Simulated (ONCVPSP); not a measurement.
# Md, ONCV: configuration errors across variants

- Element: Md (Z = 101)
- Generator: ONCVPSP 4.0.1
- Type: optimised norm-conserving Vanderbilt (ONCV)
- Functional: PBE
- Relativity: scalar-relativistic
- Frozen core: [Xe] 4f14 5d10 5f12
- Valence charge: 11
- Reference configuration: 6s2 6p6 6d1 7s1 (charge +1)
- Partial waves: 6s+7s: rc 2.25 bohr, ncon 4, nbas 7, qcut 6.4 1/bohr, 3 projectors, debl 3.6 Ha; 6p: rc 1.55 bohr, ncon 4, nbas 8, qcut 6.3 1/bohr, 2 projectors, debl 2.5 Ha; 6d: rc 3.05 bohr, ncon 3, nbas 8, qcut 6.2 1/bohr, 1 projector
- Local potential: polynomial inside 1.20 bohr (lpopt 5, dvloc0 0 Ha)
- Core correction: none

All-electron excitation energies from the reference (eV): (1) 6s2 6p6 6d1 7s2 -7.728; (2) 6s2 6p6 6d1 7s0 13.788; (3) 6s2 6p6 6d0 7s0 32.770; (4) 6s1 6p6 6d1 7s2 64.412.

A true bound ghost makes a file unfit for plane-wave use even where its test errors are small: the radial tests pick states by their node count and pass the ghost by.

Errors AE − PS in meV (a dash: test not solved or not reliable):

| change | (1) | (2) | (3) | (4) | bound ghosts | GHOST(+) flags above zero |
| --- | --- | --- | --- | --- | --- | --- |
| base | +19 | +20 | -1.3 | -876 | none | s, p |
| local potential polynomial inside 1.20 bohr (lpopt 5, dvloc0 -2.5 Ha) | +19 | +21 | -1.3 | -865 | s | p, d |
| local potential polynomial inside 1.20 bohr (lpopt 5, dvloc0 -0.5 Ha) | +19 | +20 | -1.4 | – | s | p |
| local potential polynomial inside 1.20 bohr (lpopt 5, dvloc0 1.5 Ha) | +19 | +20 | -1.3 | -882 | none | s, p |
| local potential polynomial inside 1.20 bohr (lpopt 5, dvloc0 3 Ha) | +19 | +20 | -1.3 | -882 | none | s, p |
| local potential polynomial inside 1.20 bohr (lpopt 5, dvloc0 6 Ha) | +19 | +20 | -1.3 | -884 | none | s, p |
| local potential polynomial inside 1.20 bohr (lpopt 5, dvloc0 7.5 Ha) | +18 | +20 | -1.3 | -887 | none | s, p |
| local potential polynomial inside 1.20 bohr (lpopt 5, dvloc0 9 Ha) | +18 | +20 | -1.3 | -887 | none | s, p |

(1) Give the same row for: local potential polynomial inside 1.20 bohr (lpopt 5, dvloc0 4 Ha).

Results:

(1) +19, +20, -1.3, -884; bound ghosts: none; GHOST(+) flags above zero: s, p.

Run times: 9 timed runs behind this took 6.4 to 8.2 s of wall time each (median 7.3 s), on one thread (processor not recorded).
